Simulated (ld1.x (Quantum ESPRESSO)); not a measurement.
## What one change does to a pseudopotential (astatine (At), TM)

astatine (At), norm-conserving Troullier–Martins (Kleinman–Bylander form), made with ld1.x (Quantum ESPRESSO) 7.5 (PBE, fully relativistic). Core [Xe] 4f14 5d10, reference 6s2 6p3.5 (charge +1.5). Waves: 6s (bound): rc 1.50 bohr; 6p (bound): rc 2.25 bohr; 6d channel at -0.05 Ry: rc 1.85 bohr. Local part: the d channel. Core correction: a·sin(br)/r model core, default radius (core density twice the valence density).

Open shells are filled in proportion to 2j + 1 (rel_dist='average').

Change: scalar-relativistic.

Cutoffs: the cutoffs (Ry, on a coarse ladder) from which the occupation-weighted sum of valence levels, in a spherical-Bessel basis at the reference potential, stays within 10 and 1 mRy of its value at 400 Ry; they do not see the model core or the augmentation charge, which bear on the density cutoff. Errors are all-electron minus pseudo energies relative to the spin-unpolarised reference configuration.

How do hardness, ghosts and transferability respond?

The potential gets neither clearly harder nor softer (55 Ry and 110 Ry → 55 Ry and 110 Ry); both files keep a bound ghost (p, s); of the 7 tests that both files solve, the error grows in 3 and shrinks in 3 by more than 15 % and 0.3 meV (median size 16.1 → 8.6 meV).

| quantity | base | changed |
| --- | --- | --- |
| cutoff, loose | 55 Ry | 55 Ry |
| cutoff, tight | 110 Ry | 110 Ry |
| loose cutoff by channel (10 mRy a level) | s 35 Ry, p 15 Ry | s 35 Ry, p 12 Ry |
| bound ghosts | s, p1/2, p3/2 | s, p |
| error for 6s2 6p5, meV [ΔE -19.09 → -18.76 eV] | -13 | -2.5 |
| error for 6s2 6p4, meV [ΔE -8.39 → -8.28 eV] | -2.4 | +1.9 |
| error for 6s2 6p3, meV [ΔE 10.55 → 10.43 eV] | -3.6 | -8.6 |
| error for 6s2 6p5.3, meV [ΔE -20.83 → -20.44 eV] | -16 | -4.1 |
| error for 6s2 6p1, meV [ΔE 75.86 → 75.17 eV] | -168 | -194 |
| error for 6s2 6p2, meV [ΔE 38.44 → 38.05 eV] | -45 | -61 |
| error for 6s1 6p6, meV [ΔE -6.58 → -5.89 eV] | -20 | -19 |
| s: phases at 2.46 bohr within 0.05 rad from the reference energy up to (Ry; the scan ends near 5) | 0.1 | 0.0 |

 A true bound ghost makes a file unfit for plane-wave use even where its test errors are small: the radial tests pick states by their node count and pass the ghost by.

Of two timed runs behind this, the shorter took 1.3 s of wall time and the longer 1.6 s, on one thread (processor not recorded).
